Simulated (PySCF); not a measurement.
**How the electrostatic solvation energy scales with the dielectric constant**

System: I$_{2}$In (SMILES [I][In+][I]), charge +1, singlet, geometry from GFN2-xTB (such geometries of metal compounds can be far from the true shape) (core potentials on I, In). Level: PBE0/def2-SVP in PySCF. Sums are taken with unrounded values, so a last digit can differ.

IEF-PCM at a fixed geometry gives E(solvent) - E(gas) = -63.57 kcal/mol in water (ε = 78.3553). Other solvents: dimethylsulfoxide (ε = 46.826), acetonitrile (ε = 35.688), 2-propanol (ε = 19.264), toluene (ε = 2.3741).

**Question.** Estimate the other solvents by scaling with f(ε) = 1 - 1/ε (Born, for a charge).

**Answer.** f = 0.9872 for water; each estimate is -63.57 × f(ε)/0.9872.
| solvent | f(ε) | estimate (kcal/mol) | IEF-PCM run (kcal/mol) |
|---|---|---|---|
| dimethylsulfoxide | 0.9786 | -63.02 | -62.92 |
| acetonitrile | 0.9720 | -62.59 | -62.42 |
| 2-propanol | 0.9481 | -61.05 | -60.64 |
| toluene | 0.5788 | -37.27 | -35.28 |
A sphere with this energy has the Born radius q²f/(2|ΔE|) = 2.58 Å. Cavity and dispersion terms are in neither column.
